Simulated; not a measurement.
Isolated molecules relaxed with PBE0-D4/def2-TZVP; ΔE leaves out vibrations. CCSD(T)/CBS adds triple-zeta CCSD(T) − MP2 to the extrapolated MP2 energy (def2 sets, frozen cores). This one scheme is used for every species. Functionals use def2-TZVPP. B3LYP here is the variant with VWN-RPA as its local correlation; programs differ in this. For Ge, Se outer-core shells are correlated without core-valence functions, which leaves a few kJ/mol of doubt a bond. Scalar relativity is left out up to krypton. One conformer a species, not always the lowest.

Reaction (formal exchange of groups at the Se–C bond): `FC#C[SeH]` + `C[O][Ge]([F])([F])[F]` → `C[O][Ge]([F])([F])[SeH]` + `FC#CF`

```tsv
level	ΔE (eV)
r2SCAN-D4	1.13
B3LYP-D4	1.04
ωB97M-V	1.09
B2PLYP	1.19
HF/def2-TZVPP	1.26
MP2/def2-TZVPP	1.34
MP2/def2-QZVPP	1.31
SCS-MP2/def2-QZVPP	1.32
```

What does CCSD(T)/CBS give? (Best estimate.)

Computed: +1.18 eV. The listed levels differ from it by -0.05, -0.14, -0.09, 0.01, 0.08, 0.16, 0.13, 0.14 eV.

Largest T1 diagnostic among the species: 0.013.

The D4 term adds −0.04 eV with B3LYP and −0.02 eV with PBE0; it sums over pairs of atoms, weighted by their polarisabilities, and B3LYP, whose exchange is more repulsive, gets the larger term. From PBE to PBE0 (25 % exact exchange), in def2-TZVPP and without D4, ΔE moves by +0.05 eV.

CCSD(T)/CBS has its own doubt, a few kJ/mol and more with outer-core shells, so smaller differences from it don't rank the levels.

Wall times of runs on species here (4 to 10 atoms): PBE0-D4/def2-TZVPP single point (4 runs), 1.5 to 24 s each on 2 threads, plus one NVIDIA H100 GPU for one of the runs; PBE0-D4/def2-TZVP vibrational analysis (2 runs), 19 to 61 s each on 2 threads. They ran on AMD EPYC 7R13 or Arm Neoverse V1 (where recorded). Some hosts and some GPUs were shared with other jobs. The program was a development build.
